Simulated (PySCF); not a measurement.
Y (SMILES [Y]), doublet (core potentials on Y).

PySCF was given this input:
```python
from pyscf import gto, scf, dft

mol = gto.Mole()
mol.atom = '''
    Y     0.00000000    0.00000000    0.00000000
'''
mol.basis = 'def2-tzvp'
mol.ecp = {'Y': 'def2-tzvp'}
mol.spin = 1
mol.verbose = 4
mol.build()

mf = dft.UKS(mol)
mf.xc = 'b3lyp'
mf.kernel()
mf.analyze()
```

**Question.** What does this run give for the total energy, HOMO energy?

**Answer.** 
- total energy: -38.2375 Eh
- HOMO energy: -3.61 eV

These values belong to the state on which the SCF converged, which isn't shown to be the lowest.
